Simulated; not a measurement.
Values are calculated unless marked as measured or tabulated.
Es3+, configuration [Rn] 5f10.

Code: a radial shooting solver on a logarithmic mesh with Libxc functionals. Model: Dirac Kohn-Sham, LDA (Slater exchange, Perdew-Wang correlation), spin-unpolarised, spherical densities, point nucleus; open shells are shared between the two j in proportion to 2j + 1.

Energy parts (Ry):
total: -67977.4480
kinetic: 87456.3954
electron-nucleus: -179239.2872
Hartree: 24871.1927
exchange-correlation: -1065.7488

Orbitals (lengths in bohr, moments of r in powers of bohr):
| orbital | occ. | eigenvalue (Ry) | <r^2> | <1/r> |
|---|---|---|---|---|
| 1s1/2 | 2 | -10209.09 | 0.0002106 | 141.8 |
| 2s1/2 | 2 | -1963.581 | 0.003066 | 36.45 |
| 2p1/2 | 2 | -1897.246 | 0.002077 | 36.27 |
| 2p3/2 | 4 | -1489.192 | 0.003235 | 24.82 |
| 3s1/2 | 2 | -508.5158 | 0.01993 | 13.11 |
| 3p1/2 | 2 | -478.4927 | 0.01777 | 12.98 |
| 3p3/2 | 4 | -382.6615 | 0.02381 | 9.936 |
| 3d3/2 | 4 | -336.7641 | 0.01769 | 9.843 |
| 3d5/2 | 6 | -318.2293 | 0.01927 | 9.282 |
| 4s1/2 | 2 | -136.4319 | 0.09105 | 5.619 |
| 4p1/2 | 2 | -122.6572 | 0.09001 | 5.499 |
| 4p3/2 | 4 | -96.74114 | 0.1160 | 4.452 |
| 4d3/2 | 4 | -75.34624 | 0.1132 | 4.281 |
| 4d5/2 | 6 | -70.72770 | 0.1211 | 4.082 |
| 4f5/2 | 6 | -42.50803 | 0.1101 | 3.843 |
| 4f7/2 | 8 | -41.23314 | 0.1138 | 3.769 |
| 5s1/2 | 2 | -32.93780 | 0.3731 | 2.550 |
| 5p1/2 | 2 | -27.29814 | 0.3986 | 2.434 |
| 5p3/2 | 4 | -20.59776 | 0.5147 | 2.032 |
| 5d3/2 | 4 | -12.43747 | 0.6243 | 1.814 |
| 5d5/2 | 6 | -11.44402 | 0.6721 | 1.734 |
| 6s1/2 | 2 | -6.39728 | 1.783 | 1.069 |
| 6p1/2 | 2 | -4.70087 | 2.195 | 0.9525 |
| 6p3/2 | 4 | -3.60786 | 3.029 | 0.7849 |
| 5f5/2 | 4.28571 | -2.56478 | 1.407 | 1.231 |
| 5f7/2 | 5.71429 | -2.42409 | 1.496 | 1.196 |
| 6d3/2 | 0 | -1.79060 | 5.793 | 0.5573 |
| 7s1/2 | 0 | -1.78928 | 9.526 | 0.4350 |
| 6d5/2 | 0 | -1.70778 | 6.286 | 0.5321 |

The highest occupied level is 5f7/2 at -32.981 eV. For comparison, the ionisation energy in NIST's Atomic Spectra Database is 38.8 eV (semi-empirical). In exact Kohn-Sham theory the highest level is minus the ionisation energy, but local and semilocal functionals leave it too shallow, through self-interaction and a potential that decays too fast; potentials with the right tail come closer. The density falls to 0.001 e/bohr^3 at r = 3.35 bohr.

Beside tabulated values, note that spin-unpolarised runs miss the spin-polarisation part of the exchange energy of open shells.

The run behind this needed 0.31 s (wall time) on one thread (processor not recorded).
